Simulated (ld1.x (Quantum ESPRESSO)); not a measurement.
# radium (Ra): RRKJ pseudisation with PBE, fully relativistic reference atom.

ld1.x (Quantum ESPRESSO) 7.5 input, shortened:

```
&input
   title='Ra', zed=88., rel=2, dft='PBE', iswitch=3,
   config='[Rn] 6d0 7s2 7p0', rel_dist='average'
 /
 &inputp
   pseudotype=2, tm=.false., rho0=0.001, lloc=-1, rcloc=2.40,
   nlcc=.false.
 /
3
6S  1  0   2.00   0.00  2.70  2.70  0.0
6P  2  1   6.00   0.00  2.50  2.50  0.0
6D  3  2   0.00   0.00  4.20  4.20  0.0
 &test
   configts(1)='6s2 6p6 6d0 7s2 7p0'
 /
```

Open shells are filled in proportion to 2j + 1 (rel_dist='average').

Occupied shells without a wave of their own: 7s. They enter only through the test configuration that unscreens the potential.

All-electron outer shells of the reference configuration (PBE, scalar-relativistic, ld1.x):

| shell | level (eV) | outermost node (bohr) | outermost maximum (bohr) |
| --- | --- | --- | --- |
| 5p | -159.62 | 0.43 | 0.77 |
| 5d | -69.20 | 0.46 | 0.88 |
| 6s | -34.97 | 0.86 | 1.53 |
| 6p | -16.58 | 0.98 | 1.84 |
| 7s | -3.28 | 2.00 | 4.10 |
| 6d | -1.31 | 1.22 | 3.03 |
| 7p | -1.01 | 2.56 | 5.74 |

Calculated quality:

| Property | Result |
| --- | --- |
| Cutoffs needed | 21 Ry and 25 Ry (the cutoffs (Ry, on a coarse ladder) from which the occupation-weighted sum of valence levels, in a spherical-Bessel basis at the reference potential, stays within 10 and 1 mRy of its value at 400 Ry) |
| Ghost test | no extra level below or beside the all-electron valence levels (s, p1/2, p3/2, d3/2, d5/2, f tested) (spherical-Bessel basis up to 400 Ry, 20 bohr box) |
| Largest excitation error | -49 meV (all-electron minus pseudo) for 6s2 6p6 6d0 7s0 7p0, out of 7 test configurations |

Generation and tests took about 2.3 s on one core of a shared server CPU.
